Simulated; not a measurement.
Species: Og. Configuration: [Rn] 5f14 6d10 7s2 7p6 (a chosen configuration; the ground configuration is not known).

All-electron calculation, non-relativistic Kohn-Sham, exchange-only B88, spin-polarised, spherical densities, point nucleus; relativity is left out, which matters for an element this heavy. Program: a radial shooting solver on a logarithmic mesh with Libxc functionals.

Energy parts (hartree):
| part | energy |
|---|---|
| total | -46324.3696 |
| kinetic | 46324.3696 |
| electron-nucleus | -109611.0954 |
| Hartree | 17608.1365 |
| exchange | -645.7802 |

Orbitals (lengths in bohr, moments of r in powers of bohr; <r^-3> diverges for s and p1/2):
orbital  occ.  eigenvalue (hartree)  <r^-3>
1s          2             -6190.324       -
2s          2             -1130.238       -
2p          6             -1102.245   61120
3s          2             -310.8074       -
3p          6             -296.3484   14560
3d         10             -269.2901    2719
4s          2             -91.11649       -
4p          6             -83.87666    4224
4d         10             -70.23628   746.7
4f         14             -50.96205   216.2
5s          2             -24.15017       -
5p          6             -20.87916    1246
5d         10             -14.87891   201.2
5f         14              -7.01319   47.38
6s          2              -4.82157       -
6p          6              -3.62167   288.1
6d         10              -1.61952   36.32
7s          2              -0.51060       -
7p          6              -0.23450   34.32

The highest occupied level is 7p at -6.381 eV. Virial ratio -V/T = 2.00000. The electron density at the nucleus is 1.196e+06 e/bohr^3. The density falls to 0.001 e/bohr^3 at r = 4.95 bohr. Summed over all electrons, <r^2> = 109.2 bohr^2, which gives a Langevin (diamagnetic) susceptibility term of -86.5 x 10^-6 cm^3/mol.

The calculation behind this took 0.33 s of wall time on one thread (processor not recorded).
